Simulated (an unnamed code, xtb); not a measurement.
Final energies of [TaH4]+, multiplicity 1 in kcal/mol relative to the start "seesaw", each level at its own relaxed geometry (xtb for GFN2-xTB, else the unnamed code in def2-TZVP with def2 ECPs; no orbitals frozen; the unnamed code runs restricted). A star marks a level that ends at another structure (bonds, symmetry or shape) than CCSD(T). These are local relaxations, not a global search.

The structure taken as zero, at CCSD(T)/def2-TZVP with def2 ECPs:

```xyz
5

Ta     0.0000     0.0000     0.0000
H     -0.5025    -0.8702     1.4211
H     -0.5025    -0.8702    -1.4211
H      1.7331     0.1597     0.0000
H     -0.7282     1.5808     0.0000
```
Charge +1, spin multiplicity 1.

```tsv
start	ends at CCSD(T) as	GFN2-xTB	HF	r2SCAN0	MP2	CCSD(T)
seesaw	same bonds, tetrahedral (Td)	0.0	0.0	0.0	0.0	0.0
square pyramidal with the centre at the apex	same bonds, four-coordinate with largest angles of 114° and 114° (C4v); against the zero: sorted bond angles differing by up to 37°	20.5*	27.2	14.4	14.4	16.4
```

* square pyramidal with the centre at the apex, GFN2-xTB: same bonds, square pyramidal with the centre at the apex (C4v); against CCSD(T): H–Ta 1.78 against 1.72 Å; sorted bond angles differing by up to 20°.

Frozen orbitals beyond the core potentials: 0. Spin–orbit coupling is left out, which matters for heavy atoms.
